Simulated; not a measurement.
## A basis-limit estimate, worked out

An elementary step of C$_{2}$H$_{9}$BO, singlet (CH₅B ([BH2][CH3]) + CH₄O ([CH3][OH]) → CH₅BO ([BH2][O][CH3]) + CH₄; bonds formed: C2–H5; dative contacts that become bonds: B1–O6; bonds broken: B1–C2, H5–O6). “Start” is the structure reached by relaxing down from the saddle towards the reactants; PBE0-D4/def2-TZVP structures. The saddle:

B1  (-0.390, -0.686, 0.585)
C2  (-0.691, 0.992, 1.103)
H3  (-1.362, -1.326, 0.871)
H4  (0.672, -1.015, 1.038)
H5  (-0.523, 0.503, -0.174)
O6  (-0.325, -0.446, -0.956)
C7  (0.970, -0.459, -1.523)
H8  (-0.734, 0.637, 2.135)
H9  (-1.656, 1.462, 0.894)
H10  (0.109, 1.735, 1.059)
H11  (1.647, 0.225, -0.999)
H12  (0.893, -0.156, -2.569)
H13  (1.388, -1.467, -1.465)
(Å)

Program: an electronic-structure code. Basis: def2-TZVPP and def2-QZVPP. Cores are frozen in the correlated methods.

Energies in eV:

| quantity | saddle | start |
| --- | --- | --- |
| Hartree–Fock, triple zeta (X = 3) | -4911.76388 | -4913.57006 |
| Hartree–Fock, quadruple zeta (X = 4) | -4912.00818 | -4913.81339 |
| MP2 correlation, X = 3 | -20.56044 | -19.97587 |
| MP2 correlation, X = 4 | -21.90179 | -21.30950 |
| CCSD(T) correlation, X = 3 | -22.48966 | -21.99814 |

Question: Work out the barrier at the basis limit: extrapolate Hartree–Fock as E(X) = E∞ + A exp(−7.88 √X) and the MP2 correlation as E(X) = E∞ + B X^−2.97 (the exponents that Neese and Valeev fitted for def2-TZVPP and QZVPP), then add CCSD(T) − MP2 in triple zeta.

Answer: Each step is linear, so take the differences first (saddle − start): Hartree–Fock 1.80618 (X = 3) and 1.80521 (X = 4); MP2 correlation -0.58457 and -0.59229; CCSD(T) correlation -0.49152.
Two points give E∞ = E(4) + w [E(4) − E(3)], with w = 1/(exp(7.88 (2 − √3)) − 1) = 0.1377 for Hartree–Fock and w = 1/((4/3)^2.97 − 1) = 0.7407 for the correlation.
Hartree–Fock: 1.80521 + 0.1377 × (-0.00097) = 1.8051 eV.
MP2 correlation: -0.59229 + 0.7407 × (-0.00772) = -0.5980 eV.
CCSD(T) − MP2: -0.49152 − (-0.58457) = 0.0931 eV.
Sum: 1.8051 + (-0.5980) + 0.0931 = 1.3002 eV, or 29.98 kcal/mol. Plain CCSD(T) in triple zeta gives 1.3147 eV, so the larger basis shifts the result by -0.0145 eV.

The T1 diagnostic stays at or below 0.013.

The step is the kind of ligand exchange by which a precursor binds to a hydroxyl group, or is hydrolysed, in atomic layer deposition of oxides.

Labels in which every atom is bracketed show which atoms are joined, not bond orders.

For scale, one of the runs: CCSD(T)/def2-TZVPP, 250 basis functions, launched by `dft run in.yaml --threads 4 --pin off --events-out ev --progress --plain --max-ram 9574MiB`. Time: 39 s of wall clock on 4 CPU threads of an Intel Xeon 6975P-C; the host was shared. Peak host memory: 6.2 GiB.
